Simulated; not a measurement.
Ionisation ladder of bismuth, from Bi66+ to Bi82+. Each ion is in the ground configuration listed by NIST, and IE = E(next ion) - E(this ion), with E = 0 for the bare nucleus. Calculated with a radial shooting solver on a logarithmic mesh with Libxc functionals: scalar-relativistic Kohn-Sham, PBE, spin-unpolarised, spherical densities, point nucleus.

| species | configuration | IE, Delta-SCF (eV) | <r> HOMO (bohr) | IE, NIST (eV) | kind | error (eV) |
|---|---|---|---|---|---|---|
| Bi66+ | [Ne] 3s2 3p5 | 7908.4 | 0.160 | 7720 | theory | +188.4 |
| Bi67+ | [Ne] 3s2 3p4 | 8054.3 | 0.159 | 7870 | theory | +184.3 |
| Bi68+ | [Ne] 3s2 3p3 | 8200.4 | 0.159 | 8010 | theory | +190.4 |
| Bi69+ | [Ne] 3s2 3p2 | 8346.6 | 0.158 | 8780 | theory | -433.4 |
| Bi70+ | [Ne] 3s2 3p1 | 8492.5 | 0.157 | 8950 | theory | -457.5 |
| Bi71+ | [Ne] 3s2 | 9312.3 | 0.158 | 9270 | theory | +42.3 |
| Bi72+ | [Ne] 3s1 | 9455.5 | 0.157 | 9430 | theory | +25.5 |
| Bi73+ | [Ne] | 20811 | 0.0594 | 20130 | theory | +680.5 |
| Bi74+ | [He] 2s2 2p5 | 21208 | 0.0591 | 20500 | theory | +708.5 |
| Bi75+ | [He] 2s2 2p4 | 21608 | 0.0588 | 20920 | theory | +688.1 |
| Bi76+ | [He] 2s2 2p3 | 22009 | 0.0584 | 21300 | theory | +709.0 |
| Bi77+ | [He] 2s2 2p2 | 22410 | 0.0581 | 24150 | theory | -1739.6 |
| Bi78+ | [He] 2s2 2p1 | 22811 | 0.0578 | 24640 | theory | -1828.7 |
| Bi79+ | [He] 2s2 | 25369 | 0.0640 | 25260 | theory | +108.9 |
| Bi80+ | [He] 2s1 | 25714 | 0.0637 | 25656.9 | theory | +57.2 |
| Bi81+ | [He] | 102871 | 0.0157 | 102251.8 | theory | +619.7 |
| Bi82+ | 1s1 | 104254 | 0.0156 | 104133.4 | theory | +120.3 |

Reference values: NIST Atomic Spectra Database (exp. = measured, semi-emp. = semi-empirical, theory = theoretical value adopted there). The ionisation energy per charge of the ion left behind rises most, in proportion, at Bi81+ ([He]), from 317.46 to 1254.5 eV. Spin polarisation and multiplet splitting are left out, so open shells lie too high by an amount that depends on their filling. Spin-orbit splitting is averaged out at the scalar-relativistic level. Nuclear size, the Breit interaction and QED, all absent here, shift the 1s and 2s values of heavy ions.

Beside tabulated values, note that spin-unpolarised runs miss the spin-polarisation part of the exchange energy of open shells, and scalar-relativistic runs lack spin-orbit coupling.

Timing: 17 timed runs behind this took 0.04 to 0.1 s of wall time each (median 0.07 s), on one thread (processor not recorded).
